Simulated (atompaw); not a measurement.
Cutoff test, K (Z = 19), PAW (atompaw)

```json
{"Element": "potassium", "Generator": "atompaw 4.2.0.5", "Type": "PAW", "Functional": "PBE", "Relativity": "scalar-relativistic", "Frozen core": "[Ne]", "Valence charge": "9", "Reference configuration": "3s2 3p6 4s1 4p0", "Partial waves": "3s (bound); 4s (bound); 3p (bound); 4p (bound, empty); 3d channel at 0.05 Ry; 3d channel at 0.7 Ry; 4f channel at 0.25 Ry", "Local potential": "bessel scheme, radius 2.30 bohr", "Core correction": "smooth core density matched at 2.40 bohr", "Augmentation charge": "gaussian compensation charge, radius 2.15 bohr; PAW radius 3.00 bohr; waves and projectors: bloechl"}
```

The pseudo-atom Hamiltonian at the reference potential is diagonalised in spherical Bessel functions j_l(qr) that vanish at 20 bohr, with q² up to the cutoff. All-electron valence levels (Ry): 3s -2.5977, 4s -0.1704, 3p -1.3828, 4p -0.0591.

How do the lowest levels (Ry) of each channel move with the cutoff, and are there ghosts?

```csv
cutoff (Ry),s #1,s #2,p #1,p #2,d #1,d #2,f #1,f #2,Σ f·Δε (mRy)
8,-2.5845,-0.1678,-1.3408,-0.0529,0.0138,0.0866,0.0843,0.2027,280.8
10,-2.5936,-0.1697,-1.3650,-0.0555,0.0131,0.0845,0.0843,0.2027,115.7
12,-2.5965,-0.1703,-1.3762,-0.0573,0.0127,0.0836,0.0843,0.2027,42.0
15,-2.5974,-0.1704,-1.3816,-0.0585,0.0126,0.0833,0.0843,0.2027,7.7
18,-2.5976,-0.1704,-1.3824,-0.0587,0.0126,0.0832,0.0843,0.2027,2.2
21,-2.5977,-0.1704,-1.3827,-0.0588,0.0126,0.0832,0.0843,0.2027,0.6
25,-2.5977,-0.1704,-1.3828,-0.0588,0.0126,0.0831,0.0843,0.2027,0.1
30,-2.5977,-0.1704,-1.3828,-0.0588,0.0126,0.0831,0.0843,0.2027,0.0
400,-2.5977,-0.1704,-1.3828,-0.0588,0.0126,0.0831,0.0843,0.2027,0.0
```

Result: no extra level below or beside the all-electron valence levels (s, p, d, f tested); 10 mRy is reached at 15 Ry and 1 mRy at 21 Ry.

Timing: the atompaw run behind this needed 2.3 s of wall time on one thread (processor not recorded).
